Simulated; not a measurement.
Consider the cleavage of the Si–Sn bond: `O[SiH2][SiH2][SnH3]` + `C=N` → `C=N[SiH2][SiH2]O` + `[SnH4]`.

Isolated molecules relaxed with PBE0-D4/def2-TZVP; ΔE leaves out vibrations. CCSD(T)/CBS adds triple-zeta CCSD(T) − MP2 to the extrapolated MP2 energy (def2 sets, frozen cores). This one scheme is used for every species. DFT in def2-TZVPP. Elements past krypton have def2 core potentials. For Sn outer-core shells are correlated without core-valence functions, which leaves a few kJ/mol of doubt a bond. One conformer a species, not always the lowest.

Problem. Is it downhill or uphill in electronic energy at CCSD(T)/CBS, and by how much? (An estimate is asked.)

Solution. The program gave: Uphill: ΔE = +2.3 kcal/mol.

Problem. What do these levels give: ωB97X-V, B2PLYP, PBE0, CCSD/def2-SVP, MP2/def2-TZVPP, CCSD/CBS(def2)? (Best estimate.)

Solution. The calculation gave: ωB97X-V -0.2, B2PLYP -0.6, PBE0 2.2, CCSD/def2-SVP 1.1, MP2/def2-TZVPP 0.1, CCSD/CBS(def2) 2.0 kcal/mol.

Largest T1 diagnostic among the species: 0.013.

From BLYP to BHLYP (50 % exact exchange), in def2-TZVPP and without D4, ΔE moves by −1.4 kcal/mol. Leaving LDA and LC-ωPBE aside and taking each functional with its dispersion term where it has one, the values, not all of them listed here, spread over 4.4 kcal/mol, from CAM-B3LYP-D4 to PBE-D4. LDA lies −2.1 kcal/mol from PBE without D4.

Wall-clock times of runs on species here (5 to 12 atoms): PBE-D4/def2-TZVPP single point (4 runs), 0.71 to 2.9 s each; PBE0-D4/def2-TZVP vibrational analysis (4 runs), 11 s to 3 min each. They ran on 2 to 4 threads of various AMD EPYC, Arm Neoverse and Intel Xeon processors (where recorded). Some hosts were shared with other jobs. The program was a development build.
